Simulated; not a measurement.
**Nudged elastic band run: C$_{2}$H$_{10}$OSSi**

The input (input.yaml):

```yaml
crystal:
  periodic: [false, false, false]
  atoms:
    - { symbol: Si, position_ang: [-0.240915, 0.10358, -0.365155] }
    - { symbol: S, position_ang: [1.062709, -1.560947, -0.714949] }
    - { symbol: O, position_ang: [-0.937409, 0.691385, -1.742366] }
    - { symbol: C, position_ang: [-0.121251, 1.189874, -2.777444] }
    - { symbol: H, position_ang: [0.683398, 1.113228, 0.255183] }
    - { symbol: H, position_ang: [-1.395366, -0.265099, 0.505598] }
    - { symbol: H, position_ang: [0.576311, -1.194222, 2.238416] }
    - { symbol: C, position_ang: [0.117511, -0.568172, 3.024401] }
    - { symbol: H, position_ang: [0.073805, -2.427199, -1.077175] }
    - { symbol: H, position_ang: [0.529852, 2.017745, -2.423369] }
    - { symbol: H, position_ang: [0.52779, 0.395593, -3.201005] }
    - { symbol: H, position_ang: [-0.774211, 1.578556, -3.579034] }
    - { symbol: H, position_ang: [-0.900683, -0.932681, 3.238456] }
    - { symbol: H, position_ang: [0.067371, 0.478609, 2.680147] }
    - { symbol: H, position_ang: [0.731091, -0.62015, 3.938095] }
basis:
  gaussian: { orbitals: "6-31G*" }
hamiltonian:
  xc: lda
neb:
  order_check: false
  images: 5
  f_tol: 0.05
  max_iterations: 60
  final_atoms:
    - { symbol: Si, position_ang: [-0.23177262, 1.09154022, 0.58006631] }
    - { symbol: S, position_ang: [1.48049016, -2.51452157, -0.28455842] }
    - { symbol: O, position_ang: [-0.30776748, 0.05790482, -0.74025706] }
    - { symbol: C, position_ang: [-0.24958729, 0.58875984, -2.04431441] }
    - { symbol: H, position_ang: [0.99760343, 1.95393404, 0.44131433] }
    - { symbol: H, position_ang: [-1.43330529, 2.00160894, 0.55689504] }
    - { symbol: H, position_ang: [0.38830516, -3.26590805, 0.02620428] }
    - { symbol: C, position_ang: [-0.17384729, 0.00341401, 2.07583001] }
    - { symbol: H, position_ang: [0.70041525, -1.39322466, -0.54634523] }
    - { symbol: H, position_ang: [-1.1816699, 1.13633671, -2.29571024] }
    - { symbol: H, position_ang: [0.61165878, 1.27970286, -2.17134081] }
    - { symbol: H, position_ang: [-0.13054698, -0.24992096, -2.75543709] }
    - { symbol: H, position_ang: [-1.13384088, -0.52207567, 2.22275718] }
    - { symbol: H, position_ang: [0.04222114, 0.58926353, 2.9873105] }
    - { symbol: H, position_ang: [0.62164679, -0.75671406, 1.94738463] }
  initial_path:
    images:
      - { positions_ang: [[-0.240915, 0.10358, -0.365155], [1.062709, -1.560947, -0.714949], [-0.937409, 0.691385, -1.742366], [-0.121251, 1.189874, -2.777444], [0.683398, 1.113228, 0.255183], [-1.395366, -0.265099, 0.505598], [0.576311, -1.194222, 2.238416], [0.117511, -0.568172, 3.024401], [0.073805, -2.427199, -1.077175], [0.529852, 2.017745, -2.423369], [0.52779, 0.395593, -3.201005], [-0.774211, 1.578556, -3.579034], [-0.900683, -0.932681, 3.238456], [0.067371, 0.478609, 2.680147], [0.731091, -0.62015, 3.938095]] }
      - { positions_ang: [[-0.26118427, 0.17264437, -0.16864552], [1.0686061, -1.60954391, -0.60843315], [-0.88572752, 0.70526217, -1.58869348], [-0.09987207, 1.15534424, -2.6590541], [0.72995596, 1.14918302, 0.32251318], [-1.48927067, -0.20974967, 0.49550776], [0.59744716, -1.17089226, 1.90685574], [0.08649335, -0.51257767, 2.77044932], [0.05691344, -2.45287666, -0.85665538], [0.53391506, 2.0060847, -2.3635106], [0.55599061, 0.35317305, -3.03446621], [-0.77013017, 1.47690151, -3.46337359], [-0.83968808, -0.99463229, 3.02717379], [-0.0733565, 0.51297186, 2.6275158], [0.7899106, -0.58119247, 3.59261543]] }
      - { positions_ang: [[-0.28145354, 0.24170874, 0.02786395], [1.0745032, -1.65814081, -0.5019173], [-0.83404604, 0.71913935, -1.43502095], [-0.07849314, 1.12081448, -2.54066419], [0.77651393, 1.18513804, 0.38984337], [-1.58317534, -0.15440034, 0.48541752], [0.61858332, -1.14756251, 1.57529549], [0.05547569, -0.45698334, 2.51649763], [0.04002188, -2.47855433, -0.63613577], [0.53797812, 1.99442441, -2.30365219], [0.58419121, 0.3107531, -2.86792742], [-0.76604935, 1.37524702, -3.34771318], [-0.77869316, -1.05658357, 2.81589159], [-0.214084, 0.54733471, 2.5748846], [0.84873021, -0.54223493, 3.24713585]] }
      - { positions_ang: [[-0.30172281, 0.31077311, 0.22437343], [1.0804003, -1.70673772, -0.39540145], [-0.78236456, 0.73301652, -1.28134843], [-0.05711421, 1.08628472, -2.42227429], [0.82307189, 1.22109305, 0.45717355], [-1.67708001, -0.09905102, 0.47532728], [0.63971948, -1.12423277, 1.24373523], [0.02445804, -0.40138901, 2.26254595], [0.02313033, -2.50423199, -0.41561615], [0.54204119, 1.98276411, -2.24379379], [0.61239182, 0.26833316, -2.70138863], [-0.76196852, 1.27359253, -3.23205278], [-0.71769824, -1.11853486, 2.60460938], [-0.35481151, 0.58169757, 2.52225341], [0.90754981, -0.5032774, 2.90165628]] }
      - { positions_ang: [[-0.27840608, 0.57102881, 0.34293772], [1.21376359, -1.975999, -0.35845377], [-0.62416554, 0.50797929, -1.10098464], [-0.1212719, 0.92044309, -2.29628766], [0.88124907, 1.46537338, 0.45188714], [-1.59582177, 0.60116897, 0.50251653], [0.55591471, -1.83812453, 0.83789158], [-0.04164373, -0.26645467, 2.2003073], [0.24889197, -2.13389621, -0.45919251], [-0.03252918, 1.70062164, -2.26109927], [0.61214747, 0.60545639, -2.52470602], [-0.55149467, 0.7657547, -3.07318088], [-0.85641245, -0.91971513, 2.47732532], [-0.22246729, 0.58421956, 2.67727244], [0.81224881, -0.58775629, 2.58356573]] }
      - { positions_ang: [[-0.25508935, 0.83128452, 0.46150201], [1.34712687, -2.24526028, -0.3215061], [-0.46596651, 0.28294205, -0.92062085], [-0.18542959, 0.75460147, -2.17030103], [0.93942625, 1.70965371, 0.44660073], [-1.51456353, 1.30138896, 0.52970578], [0.47210994, -2.55201629, 0.43204793], [-0.10774551, -0.13152033, 2.13806865], [0.47465361, -1.76356044, -0.50276887], [-0.60709954, 1.41847917, -2.27840476], [0.61190313, 0.94257962, -2.34802342], [-0.34102082, 0.25791687, -2.91430899], [-0.99512666, -0.7208954, 2.35004125], [-0.09012308, 0.58674154, 2.83229147], [0.7169478, -0.67223517, 2.26547518]] }
      - { positions_ang: [[-0.23177262, 1.09154022, 0.58006631], [1.48049016, -2.51452157, -0.28455842], [-0.30776748, 0.05790482, -0.74025706], [-0.24958729, 0.58875984, -2.04431441], [0.99760343, 1.95393404, 0.44131433], [-1.43330529, 2.00160894, 0.55689504], [0.38830516, -3.26590805, 0.02620428], [-0.17384729, 0.00341401, 2.07583001], [0.70041525, -1.39322466, -0.54634523], [-1.1816699, 1.13633671, -2.29571024], [0.61165878, 1.27970286, -2.17134081], [-0.13054698, -0.24992096, -2.75543709], [-1.13384088, -0.52207567, 2.22275718], [0.04222114, 0.58926353, 2.9873105], [0.62164679, -0.75671406, 1.94738463]] }
```

Launched with:

```bash
$ dft run input.yaml --threads 2 --pin off --max-ram 3072MiB --backend cpu --events-out ev --progress --plain --runs-dir out
```

Output, in part (warnings, iteration lines, the closing report on the highest movable image, with atoms numbered from 0):

```
NEB end point (image 0): max|allowed force component| = 1.804e-2 eV/Å (the criterion of neb.relax_end_points is 1.000e-2)
NEB end point (image 6): max|allowed force component| = 1.813e-2 eV/Å (the criterion of neb.relax_end_points is 1.000e-2)
NEB iter   1: max|band force component| = 2.716e1 eV/Å  barrier→ = 15.1560 eV  barrier← = 14.5785 eV  Δτ_max = 0.2000 Å  (199 SCF iters)
NEB iter   2: max|band force component| = 7.018e0 eV/Å  barrier→ = 4.4561 eV  barrier← = 3.8787 eV  Δτ_max = 0.1981 Å  (156 SCF iters)
NEB iter   3: max|band force component| = 3.234e0 eV/Å  barrier→ = 2.9688 eV  barrier← = 2.3913 eV  Δτ_max = 0.1993 Å  (150 SCF iters)
NEB iter   4: max|band force component| = 1.369e0 eV/Å  barrier→ = 2.4933 eV  barrier← = 1.9158 eV  Δτ_max = 0.2000 Å  (152 SCF iters)
NEB iter   5: max|band force component| = 3.083e0 eV/Å  barrier→ = 2.0878 eV  barrier← = 1.5103 eV  Δτ_max = 0.1006 Å  (144 SCF iters)
NEB iter   6: max|band force component| = 1.580e0 eV/Å  barrier→ = 1.8573 eV  barrier← = 1.2798 eV  Δτ_max = 0.2000 Å  (139 SCF iters)
NEB iter   7: max|band force component| = 5.410e-1 eV/Å  barrier→ = 1.7661 eV  barrier← = 1.1887 eV  Δτ_max = 0.2000 Å  (141 SCF iters)
NEB iter   8: max|band force component| = 6.354e-1 eV/Å  barrier→ = 1.7041 eV  barrier← = 1.1266 eV  CI = image 2  Δτ_max = 0.2000 Å  (140 SCF iters)
NEB iter   9: max|band force component| = 8.347e-1 eV/Å  barrier→ = 1.8069 eV  barrier← = 1.2295 eV  CI = image 2  Δτ_max = 0.2000 Å  (142 SCF iters)
NEB iter  10: max|band force component| = 8.548e-1 eV/Å  barrier→ = 1.9969 eV  barrier← = 1.4195 eV  CI = image 2  Δτ_max = 0.2000 Å  (141 SCF iters)
NEB iter  11: max|band force component| = 7.260e-1 eV/Å  barrier→ = 2.1928 eV  barrier← = 1.6154 eV  CI = image 2  Δτ_max = 0.2000 Å  (140 SCF iters)
NEB iter  12: max|band force component| = 4.108e-1 eV/Å  barrier→ = 2.4717 eV  barrier← = 1.8943 eV  CI = image 2  Δτ_max = 0.1993 Å  (144 SCF iters)
NEB iter  13: max|band force component| = 3.556e-1 eV/Å  barrier→ = 2.4255 eV  barrier← = 1.8480 eV  CI = image 2  Δτ_max = 0.1986 Å  (141 SCF iters)
NEB iter  14: max|band force component| = 9.576e-1 eV/Å  barrier→ = 2.4021 eV  barrier← = 1.8246 eV  CI = image 2  Δτ_max = 0.1008 Å  (145 SCF iters)
NEB iter  15: max|band force component| = 2.486e-1 eV/Å  barrier→ = 2.3907 eV  barrier← = 1.8133 eV  CI = image 2  Δτ_max = 0.1790 Å  (142 SCF iters)
NEB iter  16: max|band force component| = 1.492e-1 eV/Å  barrier→ = 2.3750 eV  barrier← = 1.7975 eV  CI = image 2  Δτ_max = 0.1497 Å  (137 SCF iters)
NEB iter  17: max|band force component| = 1.499e-1 eV/Å  barrier→ = 2.3657 eV  barrier← = 1.7882 eV  CI = image 2  Δτ_max = 0.1577 Å  (139 SCF iters)
NEB iter  18: max|band force component| = 1.550e-1 eV/Å  barrier→ = 2.3495 eV  barrier← = 1.7721 eV  CI = image 2  Δτ_max = 0.0794 Å  (138 SCF iters)
NEB iter  19: max|band force component| = 1.133e-1 eV/Å  barrier→ = 2.3398 eV  barrier← = 1.7623 eV  CI = image 2  Δτ_max = 0.0793 Å  (141 SCF iters)
NEB iter  20: max|band force component| = 9.853e-2 eV/Å  barrier→ = 2.3321 eV  barrier← = 1.7547 eV  CI = image 2  Δτ_max = 0.0791 Å  (140 SCF iters)
NEB iter  21: max|band force component| = 8.722e-2 eV/Å  barrier→ = 2.3246 eV  barrier← = 1.7472 eV  CI = image 2  Δτ_max = 0.0792 Å  (140 SCF iters)
NEB iter  22: max|band force component| = 1.094e-1 eV/Å  barrier→ = 2.3180 eV  barrier← = 1.7405 eV  CI = image 2  Δτ_max = 0.0798 Å  (142 SCF iters)
NEB iter  23: max|band force component| = 1.105e-1 eV/Å  barrier→ = 2.3116 eV  barrier← = 1.7342 eV  CI = image 2  Δτ_max = 0.0791 Å  (141 SCF iters)
NEB iter  24: max|band force component| = 1.238e-1 eV/Å  barrier→ = 2.3064 eV  barrier← = 1.7289 eV  CI = image 2  Δτ_max = 0.0794 Å  (141 SCF iters)
NEB iter  25: max|band force component| = 1.093e-1 eV/Å  barrier→ = 2.3015 eV  barrier← = 1.7240 eV  CI = image 2  Δτ_max = 0.0794 Å  (141 SCF iters)
NEB iter  26: max|band force component| = 8.950e-2 eV/Å  barrier→ = 2.2962 eV  barrier← = 1.7187 eV  CI = image 2  Δτ_max = 0.0791 Å  (140 SCF iters)
NEB iter  27: max|band force component| = 7.526e-2 eV/Å  barrier→ = 2.2927 eV  barrier← = 1.7152 eV  CI = image 2  Δτ_max = 0.0790 Å  (142 SCF iters)
NEB iter  28: max|band force component| = 6.088e-2 eV/Å  barrier→ = 2.2902 eV  barrier← = 1.7127 eV  CI = image 2  Δτ_max = 0.0787 Å  (143 SCF iters)
NEB iter  29: max|band force component| = 5.655e-2 eV/Å  barrier→ = 2.2886 eV  barrier← = 1.7112 eV  CI = image 2  Δτ_max = 0.0789 Å  (143 SCF iters)
NEB iter  30: max|band force component| = 3.859e-2 eV/Å  barrier→ = 2.2871 eV  barrier← = 1.7097 eV  CI = image 2  Δτ_max = 0.0390 Å  (141 SCF iters)
NEB iter  31: max|band force component| = 4.781e-2 eV/Å  barrier→ = 2.2861 eV  barrier← = 1.7086 eV  CI = image 2  Δτ_max = 0.0000 Å  (176 SCF iters)
Total energy: -22889.41608747 eV, -841.1705262109 hartree
Atom 0 at    -0.215855     0.720429     0.412063 Å, force     0.015295     0.007518     0.006608 eV/Å
Atom 1 at     1.695321    -0.830774    -0.312603 Å, force    -0.024439    -0.011377    -0.004592 eV/Å
Atom 2 at    -0.886839     0.686678    -1.101334 Å, force     0.033727     0.017633    -0.008902 eV/Å
Atom 3 at    -0.248094     0.581374    -2.347906 Å, force    -0.025441    -0.015798     0.013137 eV/Å
Atom 4 at     0.930915     1.633110     0.733227 Å, force    -0.009972     0.010581     0.008773 eV/Å
Atom 5 at    -1.459379     1.261245     1.065813 Å, force    -0.002202    -0.004119     0.000145 eV/Å
Atom 6 at     0.736349    -0.750024     1.098499 Å, force     0.015709     0.001091    -0.008091 eV/Å
Atom 7 at    -0.216103    -0.650270     2.048257 Å, force    -0.015206     0.005045    -0.001141 eV/Å
Atom 8 at     0.983203    -1.935593    -0.684764 Å, force     0.010508    -0.009787    -0.001891 eV/Å
Atom 9 at     0.467124     1.411157    -2.511965 Å, force    -0.007956     0.005973    -0.000415 eV/Å
Atom 10 at     0.322970    -0.364543    -2.439965 Å, force     0.010837     0.003944     0.000360 eV/Å
Atom 11 at    -1.030594     0.619211    -3.127021 Å, force     0.000247    -0.006662    -0.000967 eV/Å
Atom 12 at    -1.211011    -1.093447     1.869444 Å, force    -0.000854    -0.002618     0.000462 eV/Å
Atom 13 at    -0.281460     0.159130     2.796228 Å, force     0.001257     0.000213    -0.002841 eV/Å
Atom 14 at     0.413455    -1.447582     2.501827 Å, force    -0.001508    -0.001637    -0.000645 eV/Å
Dipole moment:    -0.229832    -0.196642     0.196177 e Å
```

It converged. The band force fell under the threshold earlier too, but the program's further tests of the path sent the band on. Beside the main top the profile has a ripple of under 15 meV (maxima at images 2, 5), which may be a very shallow well or noise. Neighbouring images differ by up to 2.2 eV, so the band resolves the path poorly. A vibrational analysis at the climbing image gives 2 clearly imaginary modes (839i, 68i cm⁻¹): a point of higher order, so a lower path passes nearby. The orbitals stay closed-shell, which can raise the energy where a bond breaks towards radicals; this wasn't checked here.

Final band (atoms are numbered from 1 in the order of the input):

```csv
image,path coordinate (Å),energy (eV),Si1–S2 (Å),H7–C8 (Å),Si1–C8 (Å)
0,0.00,0.00,2.14,1.10,3.47
1,2.80,0.06,2.15,1.10,3.54
2,5.61,2.29,2.57,1.35,2.13
3,7.70,0.77,3.59,2.64,1.86
4,9.78,0.60,3.88,3.43,1.85
5,11.86,0.61,3.91,4.14,1.85
6,13.94,0.58,4.08,3.90,1.85
```

Run time: 4.6 min on 2 threads of Intel(R) Xeon(R) Platinum 8488C (Sapphire Rapids), on a shared host, peak memory 0.16 GiB.
